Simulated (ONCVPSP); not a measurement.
Scattering properties, ONCV potential for No

ONCVPSP 4.0.1 input, shortened (lines: element, Z, core and valence counts, functional; n l f; lmax; l rc ep ncon nbas qcut; lloc lpopt rc5 dvloc0; l nproj debl; icmod fcfact rcfact), PBE, scalar-relativistic:

```
  No 102.00   13    5        4      upf
    1    0    2.00
    2    0    2.00
    2    1    6.00
    3    0    2.00
    3    1    6.00
    3    2   10.00
    4    0    2.00
    4    1    6.00
    4    2   10.00
    4    3   14.00
    5    0    2.00
    5    1    6.00
    5    2   10.00
    5    3   14.00
    6    0    2.00
    6    1    6.00
    6    2    0.50
    7    0    1.50
    3
    0    1.80    0.00    4    9    7.90
    1    1.95    0.00    3    6    5.70
    2    4.00    0.00    4    8    4.00
    3    1.00    0.00    4    9   12.10
    4    5    0.90    0.00
    0    2    1.40
    1    2    0.90
    2    2    1.60
    3    2    0.80
    0    0.00    0.00
```

In the p channel the program set the typed energies aside and used -0.951, 0.250 Ha.

The phase is arctan(r·R′/R) of the radial function R(r), unwrapped; energies in Ha, scanned from -4 to 5 Ha. A pole is an energy at which the radial function vanishes at the test radius. The pseudo phase is shifted by a multiple of π to meet the all-electron one at the reference energy, and phase errors are pseudo minus all-electron; the curves can meet again beyond the range given. Levels narrower than the energy grid can be missing from the lists of poles. Where the grid stepped over a known ghost or core level, its pole and its step of π were put in at the level’s energy.

Q: For each channel, where are the poles, and over which energies does the pseudopotential scatter like the atom?

A:

```json
{"channel": "s", "radius (bohr)": "1.83", "reference energy (Ha)": "-0.16", "poles, all-electron": "-1.86", "poles, pseudo": "-1.86", "unbroken range about the reference energy with phases within 0.05 rad": "the whole range", "phase error 1 Ha above the reference energy (rad)": "-0.000"}
{"channel": "p", "radius (bohr)": "1.98", "reference energy (Ha)": "-0.95", "poles, all-electron": "-0.12", "poles, pseudo": "-0.12", "unbroken range about the reference energy with phases within 0.05 rad": "the whole range", "phase error 1 Ha above the reference energy (rad)": "-0.000"}
{"channel": "d", "radius (bohr)": "4.06", "reference energy (Ha)": "-0.02", "poles, all-electron": "0.14, 1.40, 3.53", "poles, pseudo": "-2.74, 0.14, 1.40, 3.69", "unbroken range about the reference energy with phases within 0.05 rad": "-2.7 to 0.5", "phase error 1 Ha above the reference energy (rad)": "+0.003"}
{"channel": "f", "radius (bohr)": "1.01", "reference energy (Ha)": "-0.22", "poles, all-electron": "3.96", "poles, pseudo": "3.91", "unbroken range about the reference energy with phases within 0.05 rad": "the whole range", "phase error 1 Ha above the reference energy (rad)": "-0.000"}
```

Note: ghosts flagged at negative energy: s at -589.8 eV, p at -170.3 eV, d at -74.6 eV; GHOST(+) flags only above 600 eV. A true bound ghost makes a file unfit for plane-wave use.

Phases in the p channel:

```tsv
E (Ha)	all-electron	pseudo
-3.98	1.302	1.302
-3.50	1.265	1.265
-3.02	1.208	1.208
-2.54	1.106	1.106
-2.06	0.871	0.871
-1.58	0.053	0.053
-1.10	-1.077	-1.077
-0.62	-1.423	-1.423
-0.14	-1.566	-1.566
0.34	-1.658	-1.658
0.82	-1.739	-1.739
1.30	-1.835	-1.835
1.78	-1.985	-1.986
2.26	-2.304	-2.309
2.74	-3.125	-3.151
3.22	-3.979	-4.001
3.70	-4.310	-4.325
4.18	-4.455	-4.467
4.66	-4.536	-4.547
```

Timing: the ONCVPSP run behind this needed 6.7 s (wall time) on one thread (processor not recorded).
